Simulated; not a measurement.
Reaction (formal exchange of groups at a Ga–N bond): `[NH2][Ga]([F])[Cl]` + `CC[SiH2]C` → `C[SiH2][Ga]([F])[Cl]` + `CCN`

Computed with an electronic-structure code on PBE0-D4/def2-TZVP structures; ΔE is electronic, products minus reactants. CBS: MP2 limit from def2 TZ/QZ plus the TZ coupled-cluster correction, frozen cores. Functionals use def2-TZVPP. HSE06 is defined as in plane-wave codes. For Ga outer-core shells are correlated without core-valence functions, which leaves a few kJ/mol of doubt a bond. Scalar relativity is left out up to krypton. One conformer a species, not always the lowest.

```csv
level,ΔE (kcal/mol),difference from CCSD(T)/CBS
PBE-D4,11.8,-5.8
revPBE-D4,12.2,-5.4
BLYP-D4,13.0,-4.6
HSE06-D4,13.7,-3.9
CAM-B3LYP-D4,16.1,-1.5
ωB97M-V,16.6,-1.0
B2PLYP,16.4,-1.2
r2SCANh,15.8,-1.8
HSE06,13.4,-4.2
BHLYP,15.9,-1.7
MP2/def2-SVP,18.7,1.1
CCSD(T)/def2-SVP,15.7,-1.9
CCSD(T)/def2-TZVPP,17.9,0.3
SCS-MP2/def2-QZVPP,19.5,1.9
MP2/CBS(def2),20.1,2.5
CCSD/CBS(def2),17.7,0.1
CCSD(T)/CBS,17.6,0
```

(1) What do rigid-rotor, harmonic-oscillator terms from PBE0-D4/def2-TZVP frequencies (298.15 K, 1 bar) make of the CCSD(T)/CBS value? (An estimate is asked.)

Largest T1 diagnostic among the species: 0.013.

Results:

(1) Computed: ΔZPE = +1.6 kcal/mol, ΔH = +19.1 kcal/mol, ΔS = 8 J/(mol·K), ΔG = +18.6 kcal/mol. Modes under 50 cm⁻¹ make the entropy rough.

From r2SCAN to r2SCAN0 (25 % exact exchange), in def2-TZVPP and without D4, ΔE moves by +0.8 kcal/mol. At CCSD(T), def2-SVP lies −1.9 kcal/mol from the extrapolated value and def2-TZVPP +0.3 kcal/mol.

CCSD(T)/CBS has its own doubt, a few kJ/mol and more with outer-core shells, so smaller differences from it don't rank the levels.

Wall-clock times of runs on species here (6 to 14 atoms): BLYP-D4/def2-TZVPP single point (4 runs), 0.95 to 3.4 s each on 2 to 4 threads; PBE0-D4/def2-TZVP vibrational analysis (4 runs), 47 s to 2.5 min each on 2 to 4 threads, plus one NVIDIA H100 GPU for one of the runs. They ran on AMD EPYC 7R13 or Intel Xeon Platinum 8488C (where recorded). Some hosts and some GPUs were shared, so the times are rough. The program was a development build.
